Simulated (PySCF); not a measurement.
Method: delta-SCF UKS SCAN, pcX-2 on the ionised atom, pcseg-1 elsewhere, spin-free X2C (PySCF 2.14.0). Geometries: PBE0-D3(BJ)/def2-SVP; isolated species, one conformer each. Values against the vacuum level.

Question: Rank by computed C 1s binding energy, lowest first.
A. C3 in `[NH2:1][SiH2:2][CH:3]1[CH2:4][CH2:5][CH2:6]1`
B. C3 in `[S-:1][CH2:2][CH:3]1[CH2:4][CH2:5][CH2:6][CH2:7]1`
C. C2 in `[H]/[N:6]=[CH:5]\[SiH2:4][CH:2]([CH3:1])[CH3:3]`
D. C2 in `[CH2:1]=[C:2]([F:3])[CH+:4][CH3:5]`

Answer: B (285.82 eV), A (289.76 eV), C (290.36 eV), D (299.77 eV).

The highest is bonded to F, C (double bond) and C in a species of charge +1, the lowest to 3 C and H in a species of charge -1; the range is 13.95 eV.

The basis sets have no added diffuse functions, a weakness for anions.

Timing: 4 timed runs behind this (inputs of 11 to 18 atoms) took 30 s to 1.9 min of wall time each, on one thread of Arm Neoverse V2 or Intel Xeon at 2.7 GHz (where recorded). Some hosts were shared with other jobs.
